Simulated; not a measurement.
`C#CSC` + `C#C[SeH]` → `C#C[Se]C` + `C#CS` at 700 K and 1 bar (substitution at a C–S bond).

Program: an electronic-structure code. Geometries: PBE0-D4/def2-TZVP. ΔE: electronic, gas phase. CCSD(T)/CBS adds triple-zeta CCSD(T) − MP2 to the extrapolated MP2 energy (def2 sets, frozen cores). This one scheme is used for every species. For Se outer-core shells are correlated without core-valence functions, which leaves a few kJ/mol of doubt a bond. Scalar relativity is left out up to krypton. One conformer a species, not always the lowest.

```tsv
species	CCSD(T)/CBS energy (Eh)	H − E (kJ/mol)	S (J/(mol·K))
`C#CSC`	-514.26192	208.7	388.1
`C#C[SeH]`	-2477.92583	111.2	338.2
`C#C[Se]C`	-2517.18965	207.5	405.8
`C#CS`	-475.00020	113.6	322.8
```

H − E and S are ideal-gas, rigid-rotor, harmonic terms from PBE0-D4/def2-TZVP, for one conformer and one mirror image of each species. 1 Eh = 2625.50 kJ/mol, R = 8.31446 J/(mol·K).

Question: By hand: ΔE, ΔH, ΔS and ΔG.

Answer: ΔE = (-2517.18965) + (-475.00020) − (-514.26192) − (-2477.92583) = -0.00210 Eh = -5.5 kJ/mol. Δ(H − E) = 207.5 + 113.6 − 208.7 − 111.2 = 1.2, so ΔH = -4.3 kJ/mol. ΔS = 405.8 + 322.8 − 388.1 − 338.2 = 2.3 J/(mol·K). ΔG = -4.3 − 700 × (2.3)/1000 = -5.9 kJ/mol.

Question: By hand: the equilibrium constant, and the temperature at which ΔG would vanish if ΔH and ΔS stayed fixed.

Answer: log₁₀ K = −ΔG/(RT ln 10) = 0.4. ΔH and −TΔS have one sign here, so there is no such temperature. One of them is within its doubt of zero, so this could turn.

TΔS isn't small against ΔH here. The sign of ΔG lies within the doubt. A doubt of 5 kJ/mol in ΔE shifts log₁₀ K by 0.4 here. Other conformers and mirror images would add mixing entropy, several J/(mol·K) or more a flexible species. These are equilibria of isolated gas molecules and say nothing of rates. Largest T1 diagnostic: 0.013 (customary marks: 0.02 for closed shells, 0.045 for open ones).

Wall-clock times of runs on species here (5 to 8 atoms): PBE0-D4/def2-TZVP relaxation (4 runs), 9 to 24 s each; PBE0-D4/def2-TZVP vibrational analysis (4 runs), 39 s to 2.3 min each. They ran on 2 threads of AMD EPYC 7B13 or Arm Neoverse V1 (where recorded). Some hosts were shared with other jobs. The program was a development build.
